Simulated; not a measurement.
Rn4+, 82 electrons, occupied as [Hg] 6p2. Calculated with a radial shooting solver on a logarithmic mesh with Libxc functionals: Dirac Kohn-Sham, PBEsol, spin-unpolarised, spherical densities, finite nucleus; open shells fill j = l - 1/2 first; Fermi nuclear charge, rms radius 5.6915 fm.

Radial electron density D(r) = 4 pi r^2 rho(r):

```
   r/bohr * D(r) (the largest magnitude, 163, reaches the edge; | marks zero)
0.0007859 |   *
 0.000915 |    *
 0.001057 |     *
  0.00123 |      *
 0.001421 |        *
 0.001654 |          *
  0.00191 |            *
 0.002224 |              *
 0.002589 |                 *
  0.00299 |                    *
  0.00348 |                        *
 0.004019 |                           *
 0.004679 |                               *
 0.005404 |                                   *
 0.006291 |                                      *
 0.007265 |                                        *
 0.008458 |                                          *
 0.009847 |                                           *
  0.01137 |                                          *
  0.01324 |                                         *
  0.01529 |                                       *
   0.0178 |                                      *
  0.02056 |                                      *
  0.02393 |                                       *
  0.02764 |                                          *
  0.03217 |                                               *
  0.03745 |                                                   *
  0.04326 |                                                      *
  0.05036 |                                                      *
  0.05816 |                                                   *
   0.0677 |                                              *
  0.07819 |                                           *
  0.09102 |                                            *
   0.1051 |                                                *
   0.1224 |                                                    *
   0.1425 |                                                  *
   0.1645 |                                            *
   0.1915 |                                   *
   0.2212 |                              *
   0.2575 |                               *
   0.2974 |                                   *
   0.3462 |                                   *
   0.3999 |                              *
   0.4655 |                      *
   0.5419 |               *
   0.6259 |           *
   0.7286 |          *
   0.8415 |         *
   0.9796 |       *
    1.131 |     *
    1.317 |   *
    1.521 |  *
    1.771 | *
    2.061 |*
    2.381 |*
    2.771 *
    3.201 *
    3.726 *
    4.303 *
     5.01 *
    5.786 *
```

D(r) has 4 maxima, at r = 0.00993, 0.0465, 0.128, 0.325 bohr, and minima at 0.0199, 0.0820, 0.232 bohr, inside which lie 2.05, 10.97, 30.12 electrons.

The calculation behind this needed 0.16 s of wall time on one thread (processor not recorded).
